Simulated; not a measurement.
Basis-set extrapolation for `O=[C]1C[CH2][AlH]1` (PBE0-D4/def2-TZVP geometry, frozen core). Multiplicity 1, RHF reference.

```tsv
	def2-TZVPP	def2-QZVPP
HF	-433.322275	-433.337851
MP2 correlation	-0.793964	-0.848971
CCSD(T) correlation	-0.862513	not run
```

Energies in hartree. Use E(X) = E(∞) + A·exp(−7.88·√X) for Hartree–Fock and E(X) = E(∞) + B·X^(−2.97) for correlation, with X = 3 and 4, and add CCSD(T) minus MP2 of the smaller set to the MP2 limit.

**Question.** What is the CCSD(T) energy at the basis-set limit?

**Answer.** HF limit: -433.337851 + (-0.015576) × 0.13774 = -433.34000. MP2 limit: -0.848971 + (-0.055007) × 0.74074 = -0.88972. Higher-order term: -0.862513 − (-0.793964) = -0.06855. Total: -434.29827 hartree, 3.09 eV below CCSD(T)/def2-TZVPP.

Wall-clock times of runs on this molecule (10 atoms): PBE0-D4/def2-TZVPP single point, 4.9 s; CCSD(T)/def2-TZVPP single point, 5.8 min. They ran on 2 threads of Intel Xeon Platinum 8259CL. The hosts were shared, and the program was a development build.
